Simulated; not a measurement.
CH₆AsCuS⁺, that is Cu(AsH3)(SMe) with one electron fewer: single points at one geometry.

```yaml
crystal:
  periodic: [false, false, false]
  atoms:
    - {symbol: Cu, position_ang: [0.280632, -0.688077, 0.177897]}
    - {symbol: As, position_ang: [0.332920, -0.808358, 2.521693]}
    - {symbol: H, position_ang: [1.132294, 0.234420, 3.251816]}
    - {symbol: H, position_ang: [0.887805, -2.059305, 3.142798]}
    - {symbol: H, position_ang: [-0.976989, -0.701412, 3.251179]}
    - {symbol: S, position_ang: [0.272019, -0.669600, -2.020830]}
    - {symbol: C, position_ang: [-0.381342, 0.927565, -2.512255]}
    - {symbol: H, position_ang: [-1.398229, 1.050631, -2.105639]}
    - {symbol: H, position_ang: [-0.400916, 0.984938, -3.607727]}
    - {symbol: H, position_ang: [0.251815, 1.729196, -2.098950]}
basis:
  gaussian: {orbitals: def2-TZVP, initial_orbitals: start.molden}
total_charge: 1
magnetization: {spin_polarized: true, initial_magnetization: 1}
hamiltonian: {xc: pbe0, dispersion: d4}
scf: {omitted_lower_state_checks: [starts]}
output: {orbitals: {seedname: orbitals}}
```

The file start.molden holds the orbitals of an earlier run on this structure, at another level or in another basis.

```sh
$ dft run in.yaml --threads 4 --pin off --events-out ev --progress --plain --max-ram 3916MiB
```

Shortened log:

```
Functional definition: PBE0
  name "PBE0"
  cite "Adamo & Barone, J. Chem. Phys. 110, 6158 (1999) doi:10.1063/1.478522"
  cite "Perdew, Burke & Ernzerhof, Phys. Rev. Lett. 77, 3865 (1996) doi:10.1103/PhysRevLett.77.3865"
  parent pbe
  parameter a = 0.25
  parameter kappa = 0.804
  parameter beta = 0.06672455060314922
  exchange = (1 - a)*pbe_x(kappa = kappa, mu = beta*pi^2/3) + a*exact_x
  correlation = pbe_c(beta = beta)
these checks for a lower state are left out or cut short: starts
1680 factors; their error is unknown
mean field evaluation 1: about -117425.2011 eV, gradient 1.2e2 eV
mean field evaluation 2: about -117427.4618 eV, gradient 3.9e0 eV
mean field evaluation 4: about -117427.8901 eV, gradient 4.3e-1 eV
mean field evaluation 8: about -117427.8906 eV, gradient 2.3e-5 eV
mean field -117427.89061730 eV, -4315.3953847028 hartree, gradient 2.3e-5 eV, S^2 0.755800; 0 other end points of the search recorded, 0 dependent functions left out
reference -117427.89065547 eV, -4315.3953861055 hartree; 45, 44 occupied and 152, 153 virtual orbitals, 1680 factors
Total energy: -117428.06152331 eV, -4315.4016653826 hartree
Checks for a lower state left out: starts
```

Run time 9 s (4 threads of Arm Neoverse V1 on a shared host), peak host memory 0.93 GiB.

The first input with `hamiltonian: {xc: pbe, dispersion: d4}` (abridged; 4 s):

```
Functional definition: PBE
mean field -117425.15487259 eV, -4315.2948479390 hartree, gradient 1.4e-5 eV, S^2 0.753341
Total energy: -117425.35465264 eV, -4315.3021897203 hartree
Checks for a lower state left out: starts
```

Geometry: PBE0-D4/def2-SVP.
